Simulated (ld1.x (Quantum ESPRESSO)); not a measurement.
# platinum (Pt): PAW pseudisation with PBE, scalar-relativistic reference atom.

ld1.x (Quantum ESPRESSO) 7.5 was run on this input:

```
&input
   title='Pt', zed=78., rel=1, dft='PBE', iswitch=3,
   config='[Xe] 4f14 5d7 6s0 6p0',
   nld=3, rlderiv=2.40, eminld=-12.0, emaxld=5.0, deld=0.04
 /
 &inputp
   pseudotype=3, lpaw=.true., tm=.true., lloc=-1, rcloc=1.60,
   nlcc=.true., new_core_ps=.true.,
   which_augfun='PSQ', rmatch_augfun_nc=.true.,
   file_pseudopw='Pt.UPF', file_wfcaegen='ae.wfc', file_wfcncgen='nc.wfc', file_beta='beta', file_chi='chi', file_wfcusgen='us.wfc'
 /
6
5S  1  0   2.00   0.00  1.55  1.85  0.0
6S  2  0   0.00   0.00  1.55  1.85  0.0
5P  2  1   6.00   0.00  1.40  1.70  0.0
6P  3  1   0.00   0.00  1.40  1.70  0.0
5D  3  2   7.00   0.00  1.65  2.20  0.0
5D  3  2   0.00  -0.45  1.65  2.20  0.0
 &test
   configts(1)='5s2 5p6 5d7 6s0 6p0'
 /
```

Command:

```bash
ld1.x < Pt.in > Pt.out
```

Resulting log (shortened: banner, matrices, multipoles, cross overlaps and the repeated all-electron block are left out):

```
[... start of the log left out ...]
     s(5D/5D) =  1.000000  <r> =   1.4869  <r2> =    2.5578  r(max) =   1.2285
     s(6S/6S) =  1.000000  <r> =   2.3362  <r2> =    6.0918  r(max) =   2.1028
     s(6P/6P) =  1.000000  <r> =   2.8509  <r2> =    9.0713  r(max) =   2.5684

     ------------------------ End of All-electron run ------------------------

     --------------------- Generating PAW atomic setup --------------------

      Generating local potential from pseudized AE potential:
      Matching radius rcloc =   1.6000

      Local pseudo, rcloc= 1.597 Estimated cut-off energy=     9.27 Ry

      Computing core charge for nlcc:

       r > 0.75 : true rho core
      Core charge pseudized with two Bessel functions
      Integrated core pseudo-charge :  31.54
      Wfc-us  5S rcutus= 1.856  Estimated cut-off energy=    17.03 Ry
      Wfc-us  6S rcutus= 1.856  Estimated cut-off energy=    34.86 Ry
      Wfc-us  5P rcutus= 1.679  Estimated cut-off energy=    30.41 Ry
      Wfc-us  6P rcutus= 1.679  Estimated cut-off energy=    56.24 Ry
      Wfc-us  5D rcutus= 2.211  Estimated cut-off energy=    24.54 Ry
      Wfc-us  5D rcutus= 2.211  Estimated cut-off energy=    43.72 Ry

     Required augmentation: PSQ   radius:    2.200000

     Q pseudized with Bessel functions
     Expected ecutrho=     212.3965 due to l1=  1   l2=  2

 %%%%%%%%%%%%%%%%%%%%%%%%%%%%%%%%%%%%%%%%%%%%%%%%%%%%%%%%%%%%%%%%%%%%%%%%%%%%%%
     Error in routine new_paw_hamiltonian (1):
     negative rho
 %%%%%%%%%%%%%%%%%%%%%%%%%%%%%%%%%%%%%%%%%%%%%%%%%%%%%%%%%%%%%%%%%%%%%%%%%%%%%%

     stopping ...
```

The run stopped because the spherical valence density built from the smooth waves and the augmentation charge turned negative at some radius.

The run took about 0.91 s on one core of a shared server CPU.
